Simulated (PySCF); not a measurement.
Computed IR spectrum (relative IR intensity) of a molecule C₆H₆O. Geometry: PBE-D3(BJ)/def2-SVP. The values are those of a single conformer. Calculation: PBE-D3(BJ)/def2-SVP (PySCF 2.14.0). No scaling factor is applied to the harmonic values.

```tsv
ν (cm⁻¹)	relative intensity
248	13
321	11
431	15
578	7.0
641	40
643	54
656	47
752	20
859	10
907	75
947	2.2
954	5.8
1027	22
1102	37
1183	15
1264	19
1310	60
1357	10
1409	5.7
1666	49
2174	5.8
2951	8.1
2987	48
3019	2.8
3054	17
3410	100
```

Problem. Pick the molecule that these values belong to.
(A) CC1=CC=CC1=O
(B) C#CC1=CCCO1
(C) O=C1C=CC=CC1
(D) C#CCC1=CCO1

Solution. D, C#CCC1=CCO1
